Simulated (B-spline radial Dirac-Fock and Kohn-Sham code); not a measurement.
EELS cross sections of the Es N6 edge

System: neutral einsteinium in the configuration [Rn] 5f11 7s2. Level of theory: the first Born approximation with generalised oscillator strengths from a Dirac-Hartree-Slater potential (longitudinal and transverse terms; continuum final states only, so no white lines or fine structure); a radial finite-basis atomic code. The edge is taken at 573.1 eV (orbital energy of the model).

Input of the calculation (task.json; shells as n, l, electrons):

```json
{"items": [{
  "Z": 99,
  "q": 0,
  "cfg": [[1, 0, 2], [2, 0, 2], [2, 1, 6], [3, 0, 2], [3, 1, 6], [3, 2, 10], [4, 0, 2], [4, 1, 6], [4, 2, 10], [4, 3, 14], [5, 0, 2], [5, 1, 6], [5, 2, 10], [5, 3, 11], [6, 0, 2], [6, 1, 6], [7, 0, 2]],
  "A": 252,
  "rrms": 5.8505,
  "do": "eels",
  "beams": [[60, 10], [60, 50], [80, 5], [100, 50], [120, 5], [120, 10], [120, 20], [120, 50], [200, 10], [200, 20], [300, 10], [300, 20], [300, 50], [300, 100]]
}]}
```

Command: `python xray2_run.py task.json out`

Partial cross sections σ(β, Δ) in barn, integrated over a window Δ above the edge and up to the collection semi-angle β, for parallel illumination:

```tsv
E₀ (kV)	β (mrad)	Δ = 25 eV	Δ = 50 eV	Δ = 100 eV	Δ = 200 eV	Δ = 300 eV
60	10	41.3	92.6	591	3290	5480
60	50	146	347	1770	9650	16800
80	5	19.8	44.0	283	1540	2530
100	50	120	288	1420	7620	13300
120	5	22.9	51.2	335	1880	3120
120	10	42.3	95.9	621	3580	6090
120	20	67.8	156	934	5360	9280
120	50	112	269	1310	7000	12200
200	10	41.5	94.6	608	3540	6110
200	20	62.2	145	832	4750	8290
300	10	41.5	95.2	601	3520	6100
300	20	59.8	141	777	4390	7690
300	50	?	?	?	?	?
300	100	83.1	201	936	4910	8620
```

Problem. Give the row for 300 kV and 50 mrad.

Solution. 80.0 b for 25 eV, 194 b for 50 eV, 920 b for 100 eV, 4870 b for 200 eV, 8550 b for 300 eV.
